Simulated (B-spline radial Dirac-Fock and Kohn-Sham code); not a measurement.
## Auger decay of the 4f7/2 hole in Cm

System: the free curium atom in the configuration [Rn] 5f7 6d1 7s2.

Input of the calculation (task.json; shells as n, l, electrons):

```json
{"items": [{
  "Z": 96,
  "q": 0,
  "cfg": [[1, 0, 2], [2, 0, 2], [2, 1, 6], [3, 0, 2], [3, 1, 6], [3, 2, 10], [4, 0, 2], [4, 1, 6], [4, 2, 10], [4, 3, 14], [5, 0, 2], [5, 1, 6], [5, 2, 10], [5, 3, 7], [6, 0, 2], [6, 1, 6], [6, 2, 1], [7, 0, 2]],
  "A": 247,
  "rrms": 5.8153,
  "do": ["binding", "quiet", "decay"],
  "holes": ["K", "L1", "L2", "L3", "M1", "M2", "M3", "M4", "M5", "N1", "N2", "N3", "N4", "N5", "N6", "N7"]
}]}
```

Launch: `python xray_run.py task.json out`

Calculated with a radial atomic solver, using independent-particle rates on relativistic LDA orbitals of the hole state (multipoles up to L = 3, Coulomb Auger matrix elements, transition energies from Dirac-Fock). Kinetic energies are configuration averages from the vacuum level; the two-hole energies are estimated from single-hole states.

```
transition  kinetic energy (eV)  width (meV)  share (%)
   N7-O1O7                61.63         35.3        6.3
   N7-O3O4                78.04         50.1        9.0
   N7-O3O5                90.51          116       20.8
   N7-O2O7                136.8         33.0        5.9
   N7-O4O5                202.0         11.3        2.0
   N7-O3O7                209.5         59.8       10.7
   N7-O4O7                322.4         51.7        9.3
   N7-O5O7                333.9         70.2       12.6
   N7-O6O7                450.9         22.5        4.0
   N7-O7O7                452.4         23.4        4.2
```

The listed channels hold 85 % of the non-radiative rate. Summed by principal shells, of 0.559 eV in all: NOO 90.8 %, NOP 8.8 %, NOQ 0.3 %.
